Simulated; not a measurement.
Reaction (substitution at a C–C bond): `C=[C]([AlH2])C(C)=N` + `OBS` → `CC(=N)SBO` + `C=[CH][AlH2]`

Calculated with an electronic-structure code (gas phase, PBE0-D4/def2-TZVP geometries, no zero-point term in ΔE). CCSD(T)/CBS adds triple-zeta CCSD(T) − MP2 to the extrapolated MP2 energy (def2 sets, frozen cores). DFT in def2-TZVPP. One conformer a species, not always the lowest.

```tsv
species	ωB97X-V energy (Eh)
`C=[C]([AlH2])C(C)=N`	-454.35197
`OBS`	-500.10691
`CC(=N)SBO`	-632.87870
`C=[CH][AlH2]`	-321.57435
```

(1) Work out ΔE.

Largest T1 diagnostic among the species: 0.014.

## Answers

(1) ΔE = (-632.87870) + (-321.57435) − (-454.35197) − (-500.10691) = 0.00583 Eh = +15.3 kJ/mol. CCSD(T)/CBS gives +14.2 kJ/mol.

From PBE to PBE0 (25 % exact exchange), in def2-TZVPP and without D4, ΔE moves by +5.7 kJ/mol.

Wall-clock times of runs on species here: CCSD(T)/def2-TZVPP single point (4 runs), 6 s to 21 min each. They ran on 2 to 4 threads of Arm Neoverse V1 (where recorded). Some shared hosts; development build.
